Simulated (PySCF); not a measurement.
**Electronic structure of [Co(NCH)3]2+**

The complex [Co(NCH)3]2+ (charge +2) contains Co(II), shell d7. The structure is a model geometry with rigid ligands and bond lengths from ionic radii, not a minimum; coordination trigonal planar, point group D3h, metal–donor distances 1.99 Å.

```
10

Co    0.000    0.000    0.000
N     1.985    0.000    0.000
C     3.135    0.000    0.000
H     4.215    0.000    0.000
N    -0.993    1.719    0.000
C    -1.567    2.715    0.000
H    -2.107    3.650    0.000
N    -0.993   -1.719    0.000
C    -1.567   -2.715    0.000
H    -2.107   -3.650    0.000
```

Method (PySCF 2.14, density fitting): CASSCF(7,5) with orbitals averaged over all microstates of the shell, strongly contracted NEVPT2 on the averaged canonical orbitals; basis x2c-TZVPall on the metal, x2c-SVPall elsewhere; spin-free X2C; gas phase; spin-orbit coupling by state interaction with the mean-field operator over all roots.

Spin-free states:

```tsv
2S+1	deg.	symmetry	free-ion term	CASSCF / cm⁻¹	NEVPT2 / cm⁻¹	f(ED)	occupations
4	1	4A2'	4F 0.97	0	0	–	1.9 1.9 1.0 1.1 1.1
4	2	4E''	4F 0.98	1585	1934	0	1.5 1.5 1.5 1.2 1.2
4	1	4A1''	4F 1.00	3784	4566	6.1e-05	1.5 1.5 1.0 1.5 1.5
4	1	4A2''	4F 1.00	3867	4648	0	1.5 1.5 1.0 1.5 1.5
4	2	4E'	4F 1.00	4300	5204	1.9e-06	1.0 1.0 2.0 1.5 1.5
4	2	4E''	4P 0.98	19178	16620	0	1.5 1.5 1.5 1.3 1.3
2	2	2E'	2G 0.82	18770	17438	–	1.8 1.8 1.2 1.1 1.1
2	1	2A2''	2G 0.96	19888	18962	–	1.5 1.5 1.5 1.3 1.3
2	1	2A1''	2G 0.96	20074	19112	–	1.5 1.5 1.5 1.3 1.3
2	2	2E'	2G 0.97	20698	19759	–	1.6 1.6 1.2 1.3 1.3
2	1	2A1'	2G 0.88	21165	19992	–	1.6 1.6 1.2 1.3 1.3
2	2	2E''	2G 0.97	21474	20710	–	1.4 1.4 1.4 1.4 1.4
2	1	2A2'	2P 0.87	24825	21062	–	1.8 1.8 1.2 1.2 1.2
2	2	2E''	2H 1.00	23132	21354	–	1.5 1.5 2.0 1.0 1.0
2	2	2E''	2P 0.60	25413	21789	–	1.5 1.5 1.8 1.1 1.1
4	1	4A2'	4P 0.97	25310	23952	0	1.1 1.1 1.0 1.9 1.9
2	2	2E'	2H 0.82	26332	25351	–	1.2 1.2 1.8 1.4 1.4
2	1	2A1'	2D 0.88	28109	25798	–	1.3 1.3 1.7 1.4 1.4
2	1	2A1''	2H 0.96	26955	25871	–	1.5 1.5 1.1 1.4 1.4
2	1	2A2''	2H 0.96	27127	26044	–	1.5 1.5 1.1 1.4 1.4
2	2	2E'	2H 0.94	28039	26936	–	1.5 1.5 1.1 1.5 1.5
2	2	2E''	2H 0.77	28753	27511	–	1.5 1.5 1.0 1.5 1.5
2	2	2E'	2D 0.90	30167	27685	–	1.2 1.2 1.7 1.4 1.4
2	2	2E''	2D 0.43	30589	28308	–	1.1 1.1 1.6 1.6 1.6
2	1	2A2'	2H 0.87	29932	28968	–	1.1 1.1 1.6 1.6 1.6
2	1	2A1''	2F 0.99	43372	38600	–	1.5 1.5 1.4 1.3 1.3
2	1	2A2''	2F 0.99	43690	38890	–	1.5 1.5 1.4 1.3 1.3
2	2	2E'	2F 0.87	45289	40867	–	1.4 1.4 1.3 1.5 1.5
2	2	2E''	2F 0.94	46551	42586	–	1.2 1.2 1.3 1.7 1.7
2	1	2A2'	2F 0.94	46892	42955	–	1.2 1.2 1.2 1.7 1.7
2	2	2E'	2D 0.95	66607	58411	–	1.4 1.4 1.7 1.3 1.3
2	2	2E''	2D 0.99	70815	63086	–	1.3 1.3 1.0 1.7 1.7
2	1	2A1'	2D 1.00	73022	65619	–	1.1 1.1 1.1 1.8 1.8
```

Energies are counted from the ground state at NEVPT2 level. Weights follow the labels. f(ED) is the electric-dipole oscillator strength from the ground state at the fixed geometry, without vibronic coupling; occupations, where given, run over the ligand-field orbitals from the lowest.

## Ligand-field fit

| cm⁻¹ | CASSCF |
| --- | --- |
| B | 1189 |
| B, free ion | 1251 |
| C | 4442 |
| C, free ion | 4616 |
| rms of the fit | 84 |

| orbital | CASSCF / cm⁻¹ | metal share | main function |
| --- | --- | --- | --- |
| 1 | 0 | 0.99 | degenerate set |
| 2 | 0 | 0.99 | degenerate set |
| 3 | 652 | 0.97 | z2 1.00 |
| 4 | 5284 | 0.95 | degenerate set |
| 5 | 5284 | 0.95 | degenerate set |

ζ = 512 cm⁻¹, against 526 for the free ion.

## Spin-orbit levels

| E / cm⁻¹ | deg. | make-up | g (S′ = 1/2) |
| --- | --- | --- | --- |
| 0.0 | 2 | 0.90 4A2' + 0.10 4E'' | 1.95 5.52 5.52 |
| 136.8 | 2 | 0.93 4A2' + 0.07 4E'' | 0.00 0.00 5.86 |
| 1880.4 | 2 | 0.98 4E'' | 0.00 0.00 7.79 |
| 2157.5 | 2 | 0.91 4E'' + 0.07 4A2' | 0.00 0.00 3.93 |
| 2317.7 | 2 | 0.97 4E'' | 0.70 3.73 3.73 |
| 2614.6 | 2 | 0.92 4E'' + 0.08 4A2' | 2.23 2.23 3.33 |
| 4084.4 | 2 | 0.53 4A1'' + 0.47 4A2'' | 0.00 0.00 11.61 |
| 4371.6 | 2 | 0.40 4A1'' + 0.30 4A2'' + 0.29 4E' | 0.57 0.57 8.16 |
| 4818.0 | 2 | 0.36 4E' + 0.33 4A2'' + 0.29 4A1'' | 0.50 0.50 4.30 |
| 5195.4 | 2 | 0.70 4E' + 0.16 4A2'' + 0.14 4A1'' | 0.04 0.04 8.99 |
| 5323.0 | 2 | 0.43 4E' + 0.30 4A2'' + 0.26 4A1'' | – |
| 5674.4 | 2 | 0.62 4E' + 0.20 4A2'' + 0.17 4A1'' | – |
| 6017.0 | 2 | 0.55 4E' + 0.23 4A2'' + 0.21 4A1'' | – |
| 6026.0 | 2 | 0.98 4E' | – |
| 16629.0 | 2 | 1.00 4E'' | – |
| 16732.6 | 2 | 0.98 4E'' | – |

Only the lowest levels are listed: 32 of 120 states.

Magnetism:

The ground multiplet can be fitted only roughly by a spin Hamiltonian with S = 3/2, g = 1.952, 2.794, 2.794, D = 68.39 cm⁻¹, E/|D| = 0.00 (spin-orbit part alone); the lowest levels hold 92 % of the spin-free ground state. μeff is 5.19 μB at 300 K and 4.17 μB at 10 K; the spin-only value is 3.88 μB.

| T / K | χT / cm³ K mol⁻¹ | μeff / μB | χT along axes a, b, c |
| --- | --- | --- | --- |
| 2 | 2.053 | 4.05 | 0.36 2.90 2.90 |
| 5 | 2.100 | 4.10 | 0.36 2.97 2.97 |
| 10 | 2.179 | 4.17 | 0.36 3.09 3.09 |
| 20 | 2.337 | 4.32 | 0.36 3.33 3.33 |
| 30 | 2.492 | 4.46 | 0.36 3.56 3.56 |
| 50 | 2.763 | 4.70 | 0.41 3.94 3.94 |
| 75 | 2.988 | 4.89 | 0.55 4.21 4.21 |
| 100 | 3.115 | 4.99 | 0.71 4.32 4.32 |
| 150 | 3.235 | 5.09 | 0.97 4.37 4.37 |
| 200 | 3.292 | 5.13 | 1.14 4.37 4.37 |
| 250 | 3.332 | 5.16 | 1.26 4.37 4.37 |
| 300 | 3.368 | 5.19 | 1.34 4.38 4.38 |

Axes in the frame of the coordinates: a = (0.00, 0.00, 1.00); b = (-1.00, 0.03, 0.00); c = (-0.03, -1.00, 0.00).

Powder magnetisation at 2 K: 0.87 μB at 0.5 T, 1.51 μB at 1 T, 2.12 μB at 2 T, 2.29 μB at 3 T, 2.40 μB at 5 T, 2.45 μB at 7 T.

The geometry is a model, and the complex may not exist in this form. NEVPT2 lifts 4A1'' from 3784 to 4566 cm⁻¹; on the d shell alone such lifts tend to overshoot. Gaps between spin states lean to high spin in this active space.

The job took 9.1 s on one thread of Arm Neoverse V2 (shared host), with 147 basis functions, launched as `OMP_NUM_THREADS=1 python lf_run.py task.json out`.
